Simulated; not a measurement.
Basis-set extrapolation for C₃H₉AlO₂, SMILES `C[CH2][Al]([OH])[O]C` (PBE0-D4/def2-TZVP geometry, frozen core). Multiplicity 1, RHF reference.

|  | def2-TZVPP | def2-QZVPP |
| --- | --- | --- |
| HF | -510.720891 | -510.741560 |
| MP2 correlation | -1.083879 | -1.162331 |
| CCSD(T) correlation | -1.169762 | not run |

Energies in hartree. Use E(X) = E(∞) + A·exp(−7.88·√X) for Hartree–Fock and E(X) = E(∞) + B·X^(−2.97) for correlation, with X = 3 and 4, and add CCSD(T) minus MP2 of the smaller set to the MP2 limit.

Q: What is the CCSD(T) energy at the basis-set limit?

A: HF limit: -510.741560 + (-0.020669) × 0.13774 = -510.74441. MP2 limit: -1.162331 + (-0.078452) × 0.74074 = -1.22044. Higher-order term: -1.169762 − (-1.083879) = -0.08588. Total: -512.05073 hartree, 420.3 kJ/mol below CCSD(T)/def2-TZVPP.

Wall time of a run on this molecule: PBE0-D4/def2-TZVP vibrational analysis, 2.3 min. It ran on one NVIDIA H100 GPU, with 2 threads of AMD EPYC 7R13. Shared host and GPU; development build.
